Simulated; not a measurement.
Reactions of `FB(Cl)Cl`.

Gas-phase electronic energies from the program, PBE0-D4/def2-TZVP geometries. CBS: MP2 limit from def2 TZ/QZ plus the TZ coupled-cluster correction, frozen cores. Small cases extrapolate CCSD(T) itself. Functionals use def2-TZVPP. For Ge outer-core shells are correlated without core-valence functions, which leaves a few kJ/mol of doubt a bond. Scalar relativity is left out up to krypton. One conformer a species, not always the lowest.

| reaction | ωB97X-V (kJ/mol) | ωB97M-V (kJ/mol) | CCSD(T)/CBS(def2) (kJ/mol) |
| --- | --- | --- | --- |
| `FB(Cl)Cl` + `[CH3][Zn-]1[O]C(C(F)(F)F)=CC(C(F)(F)F)=[O+]1` → `FC(F)(F)C1=CC(C(F)(F)F)=[O+][B-](Cl)(Cl)O1` + `[CH3][Zn][F]` | 56 | 57 | 58 |
| `FB(Cl)Cl` + CH₃NH₂ → `CNB(Cl)Cl` + H–F | 0 | -1 | -10 |
| `FB(Cl)Cl` + `F[Si](F)(F)S` → `SB(Cl)Cl` + `F[Si](F)(F)F` | -21 | -21 | -33 |
| `FB(Cl)Cl` + `C=C[SiH2]CN` → `C=CB(Cl)Cl` + `NC[SiH2]F` | -33 | -32 | -38 |
| `FB(Cl)Cl` + CH₃SH → `CSB(F)Cl` + HCl | 5 | 6 | 2 |
| `FB(Cl)Cl` + HCl → `ClB(Cl)Cl` + H–F | 62 | 61 | 55 |
| `FB(Cl)Cl` + `CC(C)CCC(C)C` → `CC(C)CB(Cl)Cl` + `CC(C)CF` | 151 | 154 | 158 |
| `FB(Cl)Cl` + `CC[O][GeH]([F])[F]` → `CCOB(F)Cl` + `[F][GeH]([F])[Cl]` | -93 | -96 | -91 |
| `FB(Cl)Cl` + `O[SiH]([SiH3])[GeH3]` → `F[B](Cl)[GeH3]` + `O[SiH]([SiH3])Cl` | -10 | -10 | -11 |

Largest T1 diagnostic: 0.016, for `[CH3][Zn][F]`.

Extrapolated directly: `FB(Cl)Cl` + HCl → `ClB(Cl)Cl` + H–F.

Wall times of runs on species here: PBE0-D4/def2-TZVP vibrational analysis (22 runs), 1.2 s to 6.5 min each. They ran on 2 to 4 threads of various AMD EPYC, Arm Neoverse and Intel Xeon processors (where recorded), plus one NVIDIA H100 GPU for 2 of the runs. Some shared hosts and GPUs; development build.
